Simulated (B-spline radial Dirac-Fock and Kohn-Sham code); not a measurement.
## Compton profile of Lr⁴⁹⁺

System: Lr⁴⁹⁺, [Kr] 4d10 4f8.

Model: the impulse approximation on Dirac-Fock orbitals of the configuration average with a finite nucleus. Program: a radial atomic solver. pz is in atomic units of momentum; subshell profiles are per electron, for a selection of subshells; open shells are spread over both j values by their weights.

```tsv
pz	J total	J 2p3/2	J 4p3/2	J 4f7/2
0	1.918	0.0133	0.0628	0.0352
0.65	1.914	0.0133	0.0628	0.0352
0.95	1.909	0.0133	0.0627	0.0352
1.4	1.899	0.0133	0.0626	0.0352
2	1.879	0.0133	0.0620	0.0352
2.9	1.834	0.0133	0.0599	0.0352
4.3	1.726	0.0133	0.0521	0.0351
6.2	1.511	0.0133	0.0348	0.0344
9.1	1.118	0.0132	0.0124	0.0299
13	0.7033	0.0128	0.00567	0.0184
19	0.3807	0.0116	0.00403	0.00573
28	0.1762	0.00872	0.000669	0.000774
41	0.07072	0.00457	0.000396	5.17e-05
59	0.02668	0.00154	0.000192	2.27e-06
86	0.009664	0.000305	3.87e-05	< 1e-6
130	0.003145	3.37e-05	3.98e-06	< 1e-6
```

J(0) = 1.918. The 4d5/2 subshell gives the largest part, 15 %.

Mean momentum ⟨p⟩ by subshell (a.u.): 1s1/2 142, 2s1/2 50.0, 2p1/2 64.2, 2p3/2 47.3, 3s1/2 24.3, 3p1/2 28.8, 3p3/2 23.8, 3d3/2 28.5, 3d5/2 27.2, 4s1/2 13.6, 4p1/2 15.4, 4p3/2 13.5, 4d3/2 15.3, 4d5/2 14.8, 4f5/2 16.6, 4f7/2 16.3.

Values without a named source are computed, but for edge energies of neutral atoms, which are taken from tables.
